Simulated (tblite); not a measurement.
C₇H₉F₃P (charge +1).
Geometry (GFN2-xTB, Å), atoms numbered from 1 in this order:
```
atom  x, y, z in Å
C1    -1.8763   -1.8808   -0.9711
C2    -2.0592   -1.0487    0.0461
P3    -0.7226   -0.0859    0.7554
C4     0.7967   -0.1428   -0.1628
C5     1.9857   -0.3523    0.4164
C6     3.2644   -0.3954   -0.3121
C7    -1.3061    1.6256    0.9655
F8    -1.3396    2.0813    2.2164
C9    -1.6221    2.3624   -0.1005
F10   -2.0281    3.5919   -0.1634
F11   -1.5258    1.7899   -1.2928
H12   -2.6954   -2.4524   -1.3773
H13   -0.9137   -2.0273   -1.4352
H14   -3.0271   -0.9059    0.5135
H15   -0.5098   -0.4415    2.0715
H16    0.6987    0.0230   -1.2299
H17    2.0453   -0.5083    1.4879
H18    3.1364   -0.2634   -1.3828
H19    3.9249    0.3837    0.0703
H20    3.7686   -1.3424   -0.1180
```

Method: GFN2-xTB as coded in tblite; computed harmonic values from a numerical Hessian at the method's own geometry, unscaled. Errors from tens to a few hundred cm⁻¹ against measured bands are possible. Modes of hydrogen on phosphorus can be 10 to 20 % off. One conformer, not necessarily the lowest.

Harmonic wavenumbers (cm⁻¹): 25.5, 39.9, 55.7, 85.4, 102.0, 116.6, 145.4, 173.2, 183.9, 240.0, 247.1, 270.0, 355.7, 376.8, 393.3, 441.7, 463.4, 483.0, 555.7, 649.2, 694.2, 713.1, 809.3, 832.6, 839.3, 915.1, 957.3, 979.2, 990.3, 995.6, 1007.4, 1018.4, 1123.1, 1172.6, 1195.5, 1205.5, 1246.1, 1258.1, 1361.7, 1374.2, 1425.8, 1441.0, 1616.1, 1627.8, 1731.1, 2407.4, 2998.0, 3018.9, 3020.1, 3022.1, 3035.1, 3064.9, 3091.8, 3123.2.

A = 1073, B = 617.2, C = 528.2 MHz; mass 181.039 u (most abundant isotopes); point group C1, symmetry number 1.

Question: What is the zero-point energy?

Answer: Half the sum of the wavenumbers: 30358 cm⁻¹ = 86.80 kcal/mol.

Question: What is S at 298.15 K and 1 bar for an ideal gas of classical rigid rotors and harmonic oscillators?

Answer: Translation 41.51, rotation 31.20, vibration 47.51: S = 120.2 cal/(mol K).

Question: And Cp and H(298.15 K) − H(0)?

Answer: Cp = 49.34 cal/(mol K), of which vibrations give 41.39 (their classical limit is 54 R = 107.3); H(298.15 K) − H(0) = 9.27 kcal/mol without the zero-point energy, 6.90 from vibrations.

Question: How do the functions run with temperature in this model?

Answer: 
| T (K) | S (cal/(mol K)) | Cp (cal/(mol K)) | H − H(0) (kcal/mol) | G − H(0) (kcal/mol) | ln q(vib) |
| --- | --- | --- | --- | --- | --- |
| 50 | 66.0 | 17.7 | 0.62 | -2.67 | 1.47 |
| 100 | 80.9 | 25.9 | 1.72 | -6.37 | 3.81 |
| 373.15 | 132.1 | 57.0 | 13.26 | -36.04 | 15.12 |
| 500 | 150.4 | 67.8 | 21.21 | -53.99 | 19.68 |
| 750 | 180.9 | 82.2 | 40.11 | -95.53 | 27.82 |
| 1000 | 205.8 | 91.3 | 61.89 | -143.96 | 35.01 |

q(vib) and H(0) count from the zero-point level.

Question: Blend soft modes into free rotors: weight 1/[1 + (100 cm⁻¹/ν̃)⁴] for the oscillator and the rest for a rotor with moment μB/(μ + B), μ = h/(8π²ν), B = 10⁻⁴⁴ kg m². What vibrational entropy results?

Answer: 42.10 cal/(mol K) in place of 47.51, which changes −T·S at 298.15 K by +1.61 kcal/mol.

Question: Which modes carry the vibrational entropy at 298.15 K?

Answer: 25.5 cm⁻¹: 6.15; 39.9 cm⁻¹: 5.26; 55.7 cm⁻¹: 4.60; 85.4 cm⁻¹: 3.76; 102.0 cm⁻¹: 3.42; 116.6 cm⁻¹: 3.16 cal/(mol K); the other 48 give 21.16 together.

Question: What must be added to the electronic energy to get the Gibbs energy at 298.15 K and 1 bar?

Answer: ZPE + [H(298.15 K) − H(0)] − T·S = 86.80 + 9.27 − 35.84 = 60.23 kcal/mol.

Hindered rotation and anharmonicity are outside this model. Other conformers, if any are populated, would add a mixing term that is left out. The structure is chiral; the term R ln 2 for an equal mix with its mirror image is left out.

The GFN2-xTB harmonic vibrations run behind this (20 atoms in its input) took 1.6 s of wall time on one thread of Arm Neoverse N1. The host was shared, so the time is rough.
